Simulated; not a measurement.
Reactions of BH₃O₂ (`OBO`).

Calculated with an electronic-structure code (gas phase, PBE0-D4/def2-TZVP geometries, no zero-point term in ΔE). CCSD(T)/CBS adds triple-zeta CCSD(T) − MP2 to the extrapolated MP2 energy (def2 sets, frozen cores). This one scheme is used for every species. Elements past krypton have def2 core potentials. For Te outer-core shells are correlated without core-valence functions, which leaves a few kJ/mol of doubt a bond. One conformer a species, not always the lowest.

Q: Order these by ΔE at CCSD(T)/CBS, lowest first. (An estimate is asked.)
A. `OBO` + `CC(=N)N` → `N=C(N)BO` + CH₃OH
B. `OBO` + H₂Te → `OB[TeH]` + H₂O
C. `OBO` + `BC#CF` → `BC#CBO` + `OF`
D. `OBO` + `OCO` → `OBOCO` + H₂O
E. `OBO` + `CCC[SiH2]S` → `OBS` + `CCC[SiH2]O`

A: D (+6.7 kJ/mol), E (+40.0 kJ/mol), B (+83.4 kJ/mol), A (+205.1 kJ/mol), C (+370.6 kJ/mol).

Largest T1 diagnostic: 0.016, for `BC#CBO`.

Wall-clock times of runs on species here: PBE0-D4/def2-TZVP vibrational analysis (9 runs), 0.8 s to 2.3 min each. They ran on 2 threads of various AMD EPYC, Arm Neoverse and Intel Xeon processors (where recorded). Some shared hosts; development build.
